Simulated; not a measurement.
Input (wB97X-V/def2-TZVPD):

Input:
```yaml
crystal:
  periodic: [false, false, false]
  atoms:
    - {symbol: Sn, position_ang: [0.00824810, 0.00044421, -0.25871245]}
    - {symbol: F, position_ang: [0.75150045, 1.42315253, 0.74578065]}
    - {symbol: F, position_ang: [-0.79732324, -1.42562035, 0.69151074]}
basis:
  gaussian:
    orbitals: def2-TZVPD
hamiltonian:
  xc: {name: wB97X-V}
total_charge: 1
magnetization: {spin_polarized: true, initial_magnetization: 1}
output: {forces: true}
```

Output:

```
Functional definition: wB97X-V
integrals: 0.07 GiB planned
858 factors; their error is unknown
integrals: 0.10 GiB planned
227 factors; integrals over basis functions are off by at most 2.2e-5 eV
mean field: 0.85 GiB planned
mean field evaluation 1: about -11240.1301 eV, gradient 7.4e1 eV
mean field evaluation 2: about -11198.6317 eV, gradient 1.4e2 eV
mean field evaluation 4: about -11256.6390 eV, gradient 2.4e0 eV
mean field evaluation 8: about -11256.7383 eV, gradient 1.2e-1 eV
mean field evaluation 16: about -11256.7384 eV, gradient 1.5e-4 eV
mean field -11256.73837638 eV, -413.6775052407 hartree, gradient 7.3e-5 eV, S^2 0.759065; 0 other end points of the search recorded, 0 dependent functions left out
the calculation of the forces begins
reference -11256.73837465 eV, -413.6775051770 hartree; 20, 19 occupied and 116, 117 virtual orbitals, 858 factors
Total energy: -11256.73837465 eV, -413.6775051770 hartree
Atom 0 at     0.008248     0.000444    -0.258712 Å, force    -0.018707    -0.001007     0.586773 eV/Å
Atom 1 at     0.751500     1.423153     0.745781 Å, force    -0.224737    -0.430062    -0.301589 eV/Å
Atom 2 at    -0.797323    -1.425620     0.691511 Å, force     0.243444     0.431070    -0.285184 eV/Å
Dipole moment:     0.021659     0.001166    -0.679357 e Å
```
